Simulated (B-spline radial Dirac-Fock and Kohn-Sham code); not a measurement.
The computed values come from a radial finite-basis atomic code: the independent-particle Dirac-Slater model, thresholds from Dirac-Fock. Kinetic energies are from the vacuum level. Open shells are spread statistically over j, without multiplet splitting. Without correlation, outer binding energies are uncertain by a few eV, most for open f shells.

**Question.** A free atom or ion in its tabulated ground configuration is ionised with 1200 eV photons and gives these photoelectron lines. Identify it and assign the lines.

| kinetic energy (eV) | relative cross section |
| --- | --- |
| 482.9 | 27.2 |
| 585.1 | 36.8 |
| 607.7 | 74.2 |
| 787.9 | 68.7 |
| 792.1 | 100.0 |
| 1002.2 | 6.1 |
| 1037.9 | 6.9 |
| 1041.9 | 13.6 |
| 1089.9 | 0.88 |
| 1090.4 | 1.3 |

**Answer.** Ru⁷⁺, [Kr] 4d1. Binding energies are hν less the kinetic energy: 3s 717.1 eV, 3p1/2 614.9 eV, 3p3/2 592.3 eV, 3d3/2 412.1 eV, 3d5/2 407.9 eV, 4s 197.8 eV, 4p1/2 162.1 eV, 4p3/2 158.1 eV, 4d3/2 110.1 eV, 4d5/2 109.6 eV.

**Question.** A free atom or ion in its tabulated ground configuration is ionised with 778 eV photons and gives these photoelectron lines. Identify it and assign the lines.

```
kinetic energy (eV)  relative cross section
              638.0                    46.9
              679.6                    51.1
              681.4                   100.0
              744.7                    17.4
              745.0                    25.6
```

**Answer.** Co²⁺, [Ar] 3d7. Binding energies are hν less the kinetic energy: 3s 140.0 eV, 3p1/2 98.44 eV, 3p3/2 96.62 eV, 3d3/2 33.26 eV, 3d5/2 33.05 eV.

**Question.** A free atom or ion in its tabulated ground configuration is ionised with 6000 eV photons and gives these photoelectron lines. Identify it and assign the lines.

```
kinetic energy (eV)  relative cross section
              625.2                    75.3
              937.9                   100.0
             3684.4                     3.8
             3901.2                     4.8
             4374.4                    13.2
             4711.5                    14.2
             4793.5                    18.7
             5238.5                     6.9
             5261.1                     8.3
             5407.5                     1.2
             5500.5                     1.5
             5624.8                     3.6
             5761.6                     3.1
             5780.1                     4.1
             5904.8                    0.28
             5927.3                    0.59
             5935.9                    0.99
             5938.8                     1.2
```

**Answer.** Rf⁴⁺, [Rn] 5f14. Binding energies are hν less the kinetic energy: 3d3/2 5374.8 eV, 3d5/2 5062.1 eV, 4s 2315.6 eV, 4p1/2 2098.8 eV, 4p3/2 1625.6 eV, 4d3/2 1288.5 eV, 4d5/2 1206.5 eV, 4f5/2 761.5 eV, 4f7/2 738.9 eV, 5s 592.5 eV, 5p1/2 499.5 eV, 5p3/2 375.2 eV, 5d3/2 238.4 eV, 5d5/2 219.9 eV, 6p1/2 95.22 eV, 6p3/2 72.73 eV, 5f5/2 64.12 eV, 5f7/2 61.22 eV.

One of the runs behind this took 2.6 s (wall time) on one thread of Arm Neoverse V1. The host was shared with other jobs, which can slow a run.
